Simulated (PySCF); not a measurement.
ThN at r²SCAN

Level: r²SCAN. PySCF, spin-free X2C with a Gaussian nucleus, basis sets Th ANO-RCC-VDZP, N ANO-RCC-VDZP.

- state: doublet, about 0.4 electrons in the 5f shell (Mulliken)
- bond length: 1.868 Å
- harmonic wavenumber: 927 cm⁻¹
- force constant: 6.68 mdyn/Å
- rotational constant Be: 0.3659 cm⁻¹
- anharmonicity ωexe: 2.66 cm⁻¹
- vibration–rotation constant αe: 0.00161 cm⁻¹
- bond order (Mayer): 3.32
- dipole moment (positive dipole means Th(−)N(+)): -5.04 D

Spin–orbit coupling is left out, which matters for elements this heavy, above all for dissociation energies. With d or f electrons several states lie close, and the lowest PBE0 determinant need not be the measured ground state.
